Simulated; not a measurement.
Reactions of CH₇BGeSe, SMILES `C[B]([GeH3])[SeH]`.

Calculated with an electronic-structure code (gas phase, PBE0-D4/def2-TZVP geometries, no zero-point term in ΔE). CCSD(T)/CBS adds triple-zeta CCSD(T) − MP2 to the extrapolated MP2 energy (def2 sets, frozen cores). This one scheme is used for every species. Double bonds are as drawn, so ΔE can hold a change between cis and trans. Functionals use def2-TZVPP. No spin–orbit coupling; open shells (•) take unrestricted orbitals. For Ge, Se outer-core shells are correlated without core-valence functions, which leaves a few kJ/mol of doubt a bond. Scalar relativity is left out up to krypton. One conformer a species, not always the lowest.

```json
{"reaction": "`C[B]([GeH3])[SeH]` + `C[SiH2]C(=O)O` → `O=C(O)[SiH2][SeH]` + `C[B](C)[GeH3]`", "r2SCAN-D4 (kJ/mol)": "32"}
{"reaction": "`C[B]([GeH3])[SeH]` + `C1[SiH2]S1` → `[SeH][SiH]1CS1` + `C[BH][GeH3]`", "r2SCAN-D4 (kJ/mol)": "30"}
{"reaction": "`C[B]([GeH3])[SeH]` → `C[B][SeH]`• + `[GeH3]`•", "r2SCAN-D4 (kJ/mol)": "326"}
{"reaction": "`C[B]([GeH3])[SeH]` + `O/C=C\\Cl` → `O/C=C(/Cl)[SeH]` + `C[BH][GeH3]`", "r2SCAN-D4 (kJ/mol)": "168"}
{"reaction": "`C[B]([GeH3])[SeH]` → `B[CH2][GeH2][SeH]`", "r2SCAN-D4 (kJ/mol)": "34"}
{"reaction": "`C[B]([GeH3])[SeH]` + `CC[SiH3]` → `[SiH3]CC[SeH]` + `C[BH][GeH3]`", "r2SCAN-D4 (kJ/mol)": "146"}
{"reaction": "`C[B]([GeH3])[SeH]` + H₂O → `CB(O)[SeH]` + GeH₄", "r2SCAN-D4 (kJ/mol)": "-126"}
{"reaction": "`C[B]([GeH3])[SeH]` + `F[SiH3]` → `F[SiH2][SeH]` + `C[BH][GeH3]`", "r2SCAN-D4 (kJ/mol)": "29"}
{"reaction": "`C[B]([GeH3])[SeH]` + H–F → `C[B](F)[GeH3]` + H₂Se", "r2SCAN-D4 (kJ/mol)": "-54"}
{"reaction": "`C[B]([GeH3])[SeH]` + `CC(O)Cl` → `CC(O)[SeH]` + `C[B](Cl)[GeH3]`", "r2SCAN-D4 (kJ/mol)": "11"}
```

Task: Give the CCSD(T)/CBS values in the same order. (An estimate is asked.)

Result: Computed: 34, 32, 363, 167, 29, 142, -114, 33, -41, 6 kJ/mol.

Largest T1 diagnostic: 0.015, for `C[SiH2]C(=O)O`.

Wall-clock times of runs on species here (2 to 13 atoms): PBE0-D4/def2-TZVPP single point (25 runs), 0.15 to 6.5 s each on 2 to 4 threads; r2SCAN-D4/def2-TZVPP single point (25 runs), 0.45 to 9.5 s each on 2 to 4 threads; CCSD(T)/def2-TZVPP single point (25 runs), 0.25 s to 5.5 min each on 2 to 4 threads, plus one NVIDIA H100 GPU for one of the runs; PBE0-D4/def2-TZVP vibrational analysis (20 runs), 0.8 s to 4.1 min each on 2 to 4 threads. They ran on various AMD EPYC and Arm Neoverse processors (where recorded). Some hosts and some GPUs were shared with other jobs. The program was a development build.
